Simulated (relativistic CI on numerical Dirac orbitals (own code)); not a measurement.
**Db⁴⁺ (6d) in a crystal field**

Calculated by Dirac-Coulomb-Breit CI, orbitals from a KLI potential per configuration, model QED, valence Slater integrals scaled by 0.9, one configuration in a parametric crystal field (own radial code).

Field parameters in Wybourne normalisation: Oh B⁴₀ = 21Dq, B⁴₄ = √(5/14) B⁴₀. The field is a parameter set, without covalency.

S is read from ⟨S²⟩ = S(S + 1).

Levels (cm⁻¹, degeneracy): 0 (4), 7259 (2), 43446 (4).

Task: Which field gives this pattern?
A. Oh, 10Dq = 17100 cm⁻¹
B. Oh, 10Dq = 39900 cm⁻¹
C. Oh, 10Dq = 9500 cm⁻¹
D. Oh, 10Dq = 32300 cm⁻¹

Result: B. Oh, 10Dq = 39900 cm⁻¹, ground level with S = 0.50.
